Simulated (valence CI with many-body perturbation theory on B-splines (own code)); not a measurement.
Which ion has this spectrum?

A relativistic CI+MBPT calculation for an atom or ion with 13 electrons gives these levels (× 10³ cm⁻¹):

| J | Parity | E | g |
| --- | --- | --- | --- |
| 1/2 | odd | 0.00 | 0.61 |
| 1/2 | even | 2661.2 | 1.97 |
| 3/2 | odd | 28508 | 1.30 |
| 3/2 | even | 30674 | 1.56 |
| 5/2 | even | 30940 | 1.29 |
| 3/2 | even | 31164 | 0.97 |
| 1/2 | even | 31372 | 1.30 |
| 3/2 | even | 31912 | 0.82 |
| 3/2 | odd | 33603 | 0.60 |
| 3/2 | odd | 33890 | 1.14 |
| 5/2 | odd | 33907 | 0.97 |
| 1/2 | odd | 34361 | 0.41 |
| 3/2 | odd | 34560 | 1.23 |
| 5/2 | even | 36694 | 1.17 |

The energies are calculated, and their last digits are not significant.

(1) Which is it?
A. Ts104+
B. Mc102+
C. Lv103+
D. Cn99+

Results:

(1) B. Mc102+, ground level (3s^2 3p1/2) J=1/2.

The calculation behind this needed 44 s of wall time on one thread of AMD EPYC 9R45 (Zen 5). The host was shared with other jobs.
